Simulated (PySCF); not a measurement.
**Correlation energy of At⁺ (astatine, charge +1)**

[Xe] 4f14 5d10 6s2 6p4, high-spin 3P determinant. Computed with PySCF 2.14 in cc-pVTZ-PP with ECP60MDF, with scalar relativity through the core potential. Frozen: 5s2 5p6 5d10; 6 electrons correlated.

MP2 pair energies summed by pair of shells (mhartree):

```tsv
pair	energy	share (%)
6p-6p	-35.04	47.5
6s-6p	-33.14	44.9
6s-6s	-5.61	7.6
```

Total MP2 correlation energy: -73.78 mhartree.

Same-spin part -16.99 and opposite-spin part -56.79 mhartree; SCS-MP2 scales them by 1/3 and 6/5 to -73.81 mhartree.

| level | correlation energy (mhartree) |
| --- | --- |
| CCSD | -88.14 |
| (T) | -2.05 |
| CCSD(T) | -90.19 |

Diagnostics: T1 = 0.0059, D1 = 0.0166, largest double amplitude 0.046.

Spin-orbit coupling is strong in this species (close to jj coupling), so the high-spin LS determinant is a model state, not a physical level.

Cost of the coupled-cluster step: 0.27 s of wall time on 1 thread of AMD EPYC 9R14 (shared host), for 6 correlated electrons.

Spin-orbit coupling is strong in this species, so the high-spin LS determinant is a model state.
